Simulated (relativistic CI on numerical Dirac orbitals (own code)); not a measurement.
# Pa⁶⁸⁺: computed level list

Method of calculation: Dirac-Coulomb-Breit CI, orbitals from a KLI potential per configuration, model QED, unscaled Slater integrals (own radial code, finite nucleus).

Configurations in the expansion (outside the closed core [Ne]): 3s²3p⁶3d⁵, 3s²3p⁵3d⁶, 3s²3p⁴3d⁷, 3s3p⁶3d⁶, 3p⁶3d⁷, 3s3p⁵3d⁷, 3s²3p⁶3d⁴4s, 3s²3p⁶3d⁴4p, 3s²3p⁴3d⁶4s, 3s²3p⁵3d⁵4s, 3s²3p⁶3d⁴4f, 3s²3p⁶3d³4s², 3s3p⁶3d⁵4s. Levels of other configurations are missing.

The lowest level is 3s²3p⁶3d⁵ ²D5/2, with 28 % of that term; Hund's rules for 3s²3p⁶3d⁵ give ⁶S with J = 5/2, of which the calculation keeps J, while another term leads.

| No. | Configuration | Term | J | E (eV) | % | Landé g |
| --- | --- | --- | --- | --- | --- | --- |
| 1 | 3s²3p⁶3d⁵ | ²D | 5/2 | 0.000 | 28 | 1.219 |
| 2 | 3s²3p⁶3d⁵ | ⁶S | 5/2 | 172.831 | 29 | 1.306 |
| 3 | 3s²3p⁶3d⁵ | ⁴G | 7/2 | 186.946 | 29 | 1.154 |
| 4 | 3s²3p⁶3d⁵ | ²H | 11/2 | 187.575 | 47 | 1.081 |
| 5 | 3s²3p⁶3d⁵ | ⁴D | 3/2 | 190.299 | 36 | 1.101 |
| 6 | 3s²3p⁶3d⁵ | ²G | 9/2 | 196.311 | 37 | 1.118 |
| 7 | 3s²3p⁶3d⁵ | ²D | 5/2 | 202.201 | 41 | 1.113 |
| 8 | 3s²3p⁶3d⁵ | ²F | 7/2 | 207.593 | 39 | 1.052 |
| 9 | 3s²3p⁶3d⁵ | ²S | 1/2 | 209.678 | 37 | 1.703 |
| 10 | 3s²3p⁶3d⁵ | ²D | 3/2 | 233.666 | 67 | 0.805 |
| 11 | 3s²3p⁶3d⁵ | ⁶S | 5/2 | 358.111 | 40 | 1.328 |
| 12 | 3s²3p⁶3d⁵ | ⁴G | 11/2 | 369.340 | 51 | 1.084 |
| 13 | 3s²3p⁶3d⁵ | ⁴D | 7/2 | 369.981 | 52 | 1.201 |
| 14 | 3s²3p⁶3d⁵ | ⁴G | 9/2 | 372.333 | 66 | 1.133 |
| 15 | 3s²3p⁶3d⁵ | ²I | 13/2 | 375.067 | 100 | 1.058 |
| 16 | 3s²3p⁶3d⁵ | ⁴D | 1/2 | 380.860 | 79 | 0.395 |
| 17 | 3s²3p⁶3d⁵ | ⁴P | 3/2 | 381.728 | 54 | 1.146 |
| 18 | 3s²3p⁶3d⁵ | ²F | 5/2 | 382.704 | 42 | 1.017 |
| 19 | 3s²3p⁶3d⁵ | ²H | 9/2 | 388.993 | 54 | 1.087 |
| 20 | 3s²3p⁶3d⁵ | ²G | 7/2 | 392.327 | 61 | 0.971 |
| 21 | 3s²3p⁶3d⁵ | ²D | 3/2 | 395.466 | 81 | 0.856 |
| 22 | 3s²3p⁶3d⁵ | ⁴F | 5/2 | 396.215 | 66 | 1.042 |
| 23 | 3s²3p⁶3d⁵ | ²G | 7/2 | 404.226 | 49 | 1.017 |
| 24 | 3s²3p⁶3d⁵ | ⁴P | 1/2 | 404.821 | 51 | 1.726 |
| 25 | 3s²3p⁶3d⁵ | ²G | 9/2 | 416.268 | 82 | 1.098 |
| 26 | 3s²3p⁶3d⁵ | ²P | 3/2 | 437.282 | 74 | 1.167 |
| 27 | 3s²3p⁶3d⁵ | ²D | 5/2 | 443.445 | 83 | 1.165 |
| 28 | 3s²3p⁶3d⁵ | ⁴P | 5/2 | 557.663 | 32 | 1.253 |
| 29 | 3s²3p⁶3d⁵ | ²F | 7/2 | 569.998 | 28 | 1.165 |
| 30 | 3s²3p⁶3d⁵ | ²H | 11/2 | 570.786 | 52 | 1.065 |

Energies count from the lowest computed level.

The mean weight of the leading LS term, summed over parents, in these 30 levels is 53 %, and that of the leading jj configuration (from the same eigenvectors) 99 %, so jj coupling describes them better and the LS labels are nominal.

At this charge energies of transitions that change n are usually good to better than 1 %, and those within a shell (Δn = 0) to a few per cent.

LS names give the leading component of a level, which can be under half, so a name can repeat, a term be missing and a line seem to break the LS rules.

Run time: the calculation behind this took 1.8 s on one thread (processor not recorded).
